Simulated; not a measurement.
Species: Ho4+. Configuration: [Xe] 4f9 (the NIST ground configuration). Calculated with a radial shooting solver on a logarithmic mesh with Libxc functionals: scalar-relativistic Kohn-Sham, SCAN, spin-polarised, spherical densities, finite nucleus; open shells are filled with parallel spins first (spin-orbit coupling, left out, can overturn this in heavy ions); meta-GGA in the generalised Kohn-Sham scheme; Fermi nuclear charge, rms radius 5.2022 fm.

Radial electron density D(r) = 4 pi r^2 rho(r):

```
   r/bohr * D(r) (the largest magnitude, 120, reaches the edge; | marks zero)
0.0007472 |*
0.0008561 | *
0.0009887 | *
 0.001133 |  *
 0.001298 |  *
 0.001487 |   *
 0.001717 |    *
 0.001967 |      *
 0.002254 |       *
 0.002582 |         *
 0.002982 |           *
 0.003417 |             *
 0.003914 |                *
 0.004521 |                   *
 0.005179 |                      *
 0.005934 |                         *
 0.006798 |                             *
 0.007851 |                                *
 0.008995 |                                   *
  0.01031 |                                      *
  0.01181 |                                       *
  0.01363 |                                        *
  0.01562 |                                        *
   0.0179 |                                       *
   0.0205 |                                      *
  0.02368 |                                    *
  0.02713 |                                   *
  0.03108 |                                    *
   0.0359 |                                       *
  0.04113 |                                           *
  0.04712 |                                                *
  0.05398 |                                                    *
  0.06234 |                                                      *
  0.07142 |                                                     *
  0.08183 |                                                 *
  0.09375 |                                             *
   0.1083 |                                         *
    0.124 |                                         *
   0.1421 |                                            *
   0.1641 |                                               *
    0.188 |                                                *
   0.2154 |                                           *
   0.2468 |                                   *
    0.285 |                          *
   0.3266 |                     *
   0.3741 |                     *
   0.4286 |                        *
    0.495 |                         *
   0.5672 |                       *
   0.6498 |                  *
   0.7444 |             *
   0.8597 |         *
    0.985 |      *
    1.128 |     *
    1.303 |    *
    1.493 |   *
    1.711 | *
     1.96 |*
    2.263 |*
    2.593 *
    2.971 *
    3.404 *
    3.931 *
    4.504 *
```

D(r) has 4 maxima, at r = 0.0142, 0.0639, 0.178, 0.483 bohr, and minima at 0.0273, 0.116, 0.345 bohr, inside which lie 1.93, 11.11, 29.50 electrons.

The calculation behind this took 0.24 s on one thread (processor not recorded).
